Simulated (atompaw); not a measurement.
PBE PAW (atompaw) dataset for vanadium, scalar-relativistic all-electron reference.

| Property | Result |
| --- | --- |
| Element | V |
| Generator | atompaw 4.2.0.5 |
| Type | PAW |
| Functional | PBE |
| Relativity | scalar-relativistic |
| Frozen core | [Ne] |
| Valence charge | 13 |
| Reference configuration | 3s2 3p6 3d3 4s2 4p0 |
| Partial waves | 3s (bound): rc 1.40 bohr; 4s (bound): rc 1.35 bohr; 3p (bound): rc 1.15 bohr; 4p (bound, empty): rc 1.55 bohr; 3d (bound): rc 1.70 bohr; 3d channel at 1.35 Ry: rc 1.70 bohr |
| Local potential | troulliermartins scheme with l = 3 at 0 Ry, radius 1.45 bohr |
| Core correction | smooth core density matched at 1.15 bohr |
| Augmentation charge | besselshape compensation charge, radius 1.55 bohr; PAW radius 1.70 bohr; waves and projectors: custom polynom vanderbiltortho |

All-electron outer shells of the reference configuration (PBE, scalar-relativistic, ld1.x):

| shell | level (eV) | outermost node (bohr) | outermost maximum (bohr) |
| --- | --- | --- | --- |
| 2s | -602.64 | 0.09 | 0.26 |
| 2p | -503.16 | – | 0.21 |
| 3s | -70.24 | 0.38 | 0.82 |
| 3p | -44.04 | 0.35 | 0.84 |
| 3d | -5.16 | – | 0.90 |
| 4s | -4.70 | 1.17 | 2.76 |
| 4p | -1.44 | 1.30 | 3.63 |

Results:

```
Cutoffs needed                                           : 50 Ry and 90 Ry (the cutoffs (Ry, on a coarse ladder) from which the occupation-weighted sum of valence levels, in a spherical-Bessel basis at the reference potential, stays within 10 and 1 mRy of its value at 400 Ry)
Ghost test                                               : no extra level below or beside the all-electron valence levels (s, p, d, f tested) (spherical-Bessel basis up to 400 Ry, 20 bohr box)
Lowest eigenvalue of the overlap operator                : 0.25 (s channel)
Overlap eigenvalues printed by atompaw (projector basis) : 0.437, 0.571, 0.803, 389, 579, 1.65e+04
Share of each valence orbital outside the PAW sphere     : 3s 3 %, 4s 94 %, 3p 6 %, 4p 98 %, 3d 29 %
```

Generation and tests took about 4.4 s on one core of a shared server CPU.
